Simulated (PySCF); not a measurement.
## Successive ionisation energies of neptunium

Calculated with PySCF 2.14, two-component X2C-1e (Gaussian nucleus, no Breit or QED terms), each ion in its own even-tempered basis; GMP2 freezes the deep shells of the larger ions and drops the highest virtual spinors; eV.

| ion | configuration | GHF (spin-free) | GHF (screened spin-orbit) | GMP2 (screened spin-orbit) | NIST | kind |
| --- | --- | --- | --- | --- | --- | --- |
| Np⁸³⁺ | [Ne] | 26978.6 | 25900.9 | 25902.7 | 25870 ± 190 | theoretical |
| Np⁸⁴⁺ | [He] 2s2 2p5 | 27413.4 | 26331.9 | 26333.7 | 26300 ± 200 | theoretical |
| Np⁸⁵⁺ | [He] 2s2 2p4 | 27851.2 | 26802.0 | 26802.7 | 26770 ± 220 | theoretical |
| Np⁸⁶⁺ | [He] 2s2 2p3 | 28431.5 | 27240.0 | 27240.7 | 27210 ± 240 | theoretical |
| Np⁸⁷⁺ | [He] 2s2 2p2 | 28877.1 | 31980.9 | 31983.1 | 31910 ± 250 | theoretical |
| Np⁸⁸⁺ | [He] 2s2 2p1 | 29326.1 | 32547.3 | 32544.2 | 32500 ± 300 | theoretical |
| Np⁸⁹⁺ | [He] 2s2 | 33315.3 | 33315.3 | 33322.1 | 33300 ± 300 | theoretical |
| Np⁹⁰⁺ | [He] 2s1 | 33782.7 | 33782.7 | 33783.0 | 33722.2 ± 0.7 | theoretical |
| Np⁹¹⁺ | 1s2 | 133329.9 | 133329.9 | 133332.6 | 132911 ± 3 | theoretical |
| Np⁹²⁺ | 1s1 | 135479.3 | 135479.3 | 135479.3 | 135202 ± 4 | theoretical |

(1) Where is the largest relative jump?

Answers

(1) From Np⁹⁰⁺ to Np⁹¹⁺: 33783.0 to 133332.6 eV, where the electron removed from 1s2 comes from a deeper shell or subshell.
